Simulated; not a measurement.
The silver ion Ag4+, configuration [Kr] 4d6 5s1 (not the ground configuration).

Method: Dirac Kohn-Sham, PBE, spin-unpolarised, spherical densities, point nucleus; open shells fill j = l - 1/2 first; computed with a radial shooting solver on a logarithmic mesh with Libxc functionals.

Energy parts (Ry):
part                        energy
total                 -10624.57985
kinetic                11120.54579
electron-nucleus      -25569.28393
Hartree                 4118.47875
exchange-correlation    -294.32046

Orbitals (lengths in bohr, moments of r in powers of bohr; <r^-3> diverges for s and p1/2; r(max) is where P^2 peaks):
| orbital | occ. | eigenvalue (Ry) | <r^2> | <r^-3> | r(max) |
|---|---|---|---|---|---|
| 1s1/2 | 2 | -1865.412 | 0.001308 | - | 0.02015 |
| 2s1/2 | 2 | -278.6982 | 0.02140 | - | 0.1141 |
| 2p1/2 | 2 | -259.3201 | 0.01600 | - | 0.08819 |
| 2p3/2 | 4 | -246.4351 | 0.01732 | 3495 | 0.09245 |
| 3s1/2 | 2 | -54.97155 | 0.1552 | - | 0.3327 |
| 3p1/2 | 2 | -47.26808 | 0.1506 | - | 0.3192 |
| 3p3/2 | 4 | -44.99154 | 0.1596 | 627.9 | 0.3290 |
| 3d3/2 | 4 | -31.36698 | 0.1406 | 96.51 | 0.2720 |
| 3d5/2 | 6 | -30.90817 | 0.1433 | 90.85 | 0.2749 |
| 4s1/2 | 2 | -11.53059 | 0.9070 | - | 0.8179 |
| 4p1/2 | 2 | -9.05442 | 1.029 | - | 0.8516 |
| 4p3/2 | 4 | -8.65565 | 1.088 | 110.3 | 0.8751 |
| 4d3/2 | 4 | -4.78017 | 1.586 | 12.01 | 0.9799 |
| 4d5/2 | 2 | -4.72425 | 1.615 | 11.25 | 0.9885 |
| 5s1/2 | 1 | -3.31946 | 5.113 | - | 1.966 |
| 5p1/2 | 0 | -2.68574 | 6.428 | - | 2.191 |
| 5p3/2 | 0 | -2.62136 | 6.716 | 17.94 | 2.245 |
| 6s1/2 | 0 | -1.54063 | 18.88 | - | 4.060 |

The highest occupied level is 5s1/2 at -45.163 eV. Summed over all electrons, <r^2> = 25.73 bohr^2, which gives a Langevin (diamagnetic) susceptibility term of -20.4 x 10^-6 cm^3/mol. The density falls to 0.001 e/bohr^3 at r = 3.32 bohr.

Timing: the run behind this took 0.13 s of wall time on one thread (processor not recorded).
